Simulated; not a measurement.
Results of a calculation; reference values are marked as such.
Species: Md2+. Configuration: [Rn] 5f13 (the NIST ground configuration). Code: a radial shooting solver on a logarithmic mesh with Libxc functionals. Model: scalar-relativistic Kohn-Sham, Wu-Cohen GGA, spin-unpolarised, spherical densities, finite nucleus; Fermi nuclear charge, rms radius 5.89 fm (estimated from 0.836 A^(1/3) + 0.57 fm). Some entries of the table are withheld. Estimate them.

| orbital | occ. | eigenvalue (hartree) | <r^2> (bohr^2) | <1/r> (bohr^-1) |
|---|---|---|---|---|
| 1s | 2 | -5373.252 | 0.0001988 | 146.7 |
| 2s | 2 | -1043.012 | 0.002931 | 34.65 |
| 2p | 6 | -834.6818 | 0.002774 | 27.27 |
| 3s | 2 | -271.2884 | 0.01883 | 12.64 |
| 3p | 6 | -214.6566 | 0.02105 | 10.60 |
| 3d | 10 | -172.3996 | 0.01770 | 9.713 |
| 4s | 2 | -73.03511 | 0.08522 | 5.542 |
| 4p | 6 | -54.60904 | 0.1023 | (1) |
| 4d | 10 | -38.50812 | 0.1106 | 4.272 |
| 4f | 14 | -22.32806 | (2) | 3.933 |
| 5s | 2 | -17.21968 | 0.3455 | 2.573 |
| 5p | 6 | -11.28749 | 0.4483 | 2.177 |
| 5d | 10 | -5.74931 | 0.6043 | 1.829 |
| 6s | 2 | -2.82183 | 1.690 | 1.082 |
| 6p | 6 | -1.48058 | 2.788 | 0.8202 |
| 5f | 13 | (3) | 1.433 | 1.249 |
| 7s | 0 | -0.57981 | 11.28 | 0.3935 |
| 6d | 0 | -0.47488 | 8.018 | (4) |
| 7p | 0 | -0.36580 | 20.07 | 0.2930 |

Answer. 
(1) 4p <1/r> (bohr^-1): 4.740
(2) 4f <r^2> (bohr^2): 0.1041
(3) 5f eigenvalue (hartree): -0.74816
(4) 6d <1/r> (bohr^-1): 0.4800

The calculation behind this took 0.19 s of wall time on one thread of Intel Xeon Platinum 8488C. The host was shared with other jobs, which can slow a run.
